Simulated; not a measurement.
Start from `N[CH](F)[GeH3]` and change one atom or group to get `N[CH](F)[SnH3]`.

PBE0-D4/def2-TZVP geometries, multiplicity 1. Each molecule was computed in one conformer, which needn't be the lowest.

Elements past krypton have def2 core potentials. Scalar relativity is left out up to krypton.

| property | `N[CH](F)[GeH3]` |
| --- | --- |
| LUMO energy (PBE0/def2-TZVPP) / eV | 0.72 |
| size of the dipole moment (PBE/def2-TZVPP) / D | 1.22 |
| LUMO energy (PBE/def2-TZVPP) / eV | -0.10 |
| HOMO–LUMO gap (ωB97M-V/def2-TZVPP) / eV | 12.56 |
| size of the dipole moment (ωB97M-V/def2-TZVPP) / D | 1.18 |
| HOMO energy (PBE/def2-TZVPP) / eV | -6.46 |

What does the change do to each property? (Best estimate.)

The calculation gave: 
| property | `N[CH](F)[SnH3]` | shift |
| --- | --- | --- |
| LUMO energy (PBE0/def2-TZVPP) / eV | 0.19 | -0.53 |
| size of the dipole moment (PBE/def2-TZVPP) / D | 1.24 | 0.02 |
| LUMO energy (PBE/def2-TZVPP) / eV | -0.54 | -0.44 |
| HOMO–LUMO gap (ωB97M-V/def2-TZVPP) / eV | 11.47 | -1.09 |
| size of the dipole moment (ωB97M-V/def2-TZVPP) / D | 1.17 | -0.01 |
| HOMO energy (PBE/def2-TZVPP) / eV | -6.37 | 0.09 |

With PBE0 the HOMO rises by 0.22 eV and the LUMO falls by 0.53 eV, so the gap narrows by about 0.75 eV. PBE moves the HOMO by 0.09 eV and ωB97M-V by 0.34 eV. Dipoles are sizes alone; their direction can turn.

Positive LUMOs are unbound, so they and the gaps depend on the basis.

Wall-clock times of runs on species here (10 atoms): PBE0-D4/def2-TZVPP single point (2 runs), 2.1 to 2.3 s each; wB97M-V/def2-TZVPP single point (2 runs), 4.9 to 8.5 s each; PBE0-D4/def2-TZVP relaxation (2 runs), 17 to 28 s each. They ran on 4 threads of Arm Neoverse V2 or Intel Xeon 6975P-C. The hosts were shared with other jobs. The program was a development build.
